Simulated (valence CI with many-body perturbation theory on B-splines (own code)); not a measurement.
Questions on Sg⁷⁵⁺

Calculated by valence CI with perturbative core correlation (CI+MBPT): three valence electrons over a frozen Dirac-Fock core [Ar] 3d10, radial functions for each j: 11 s, 11 p, 10 d, 8 f, 5 g, 2 h, with the one-electron correlation potential Σ1 (screened to all orders), the two-electron term Σ2, the three-electron term Σ3, Breit, model QED; selected single and double excitations, second order for the rest, scaled by the run's own slope (own B-spline code, finite nucleus).

The last digits are not significant, and no measured levels were compared; by estimate large intervals hold to a few tenths of a per cent, small ones and those within an open d or f shell to about a per cent.

Levels are named by their leading jj configuration (3d3/2^4 stands for four electrons in 3d with j = 3/2), which in mixed levels can hold well under half, so a name can repeat and another be missing.

Rates and lifetimes use the calculated energies. Strong lines usually hold to 10 to 20 %, long lifetimes can be off by a factor of two.

Q: What is the ground level?

A: (4s^2 4p1/2) J=1/2, composition 100 % 4s²4p ²P°, g = 0.647.

Q: Among levels below 201.10 Ry, which E1 lines absorb most strongly from the ground level?

A: to (4s^2 4d3/2) J=3/2 at 1.263 nm, f = 1.18; to (4s 4p1/2 4p3/2) J=3/2 at 1.379 nm, f = 0.614; to (4s 4p1/2 4p3/2) J=1/2 at 1.374 nm, f = 0.534.

Q: What is the ionisation energy?

A: 6570.7 eV; NIST lists 6570 ± 100 eV (theoretical).

Q: Name the longest-lived excited levels whose lifetime is computed, and their main decay.

A: (4s 4p3/2 4d5/2) J=9/2 at 144.12 Ry lives 420 ps, mostly by M1 to (4s 4p1/2 4d5/2) J=7/2; (4s^2 4p3/2) J=3/2 at 51.27 Ry lives 229 ps, mostly by E1 to (4s 4p1/2^2) J=1/2.

Q: Where does the other parity begin?

A: At (4s 4p1/2^2) J=1/2, 14.17 Ry.

The run behind this took 2.1 min on one thread of Intel Xeon Platinum 8259CL (Skylake/Cascade Lake). The host was shared, so the time is rough.
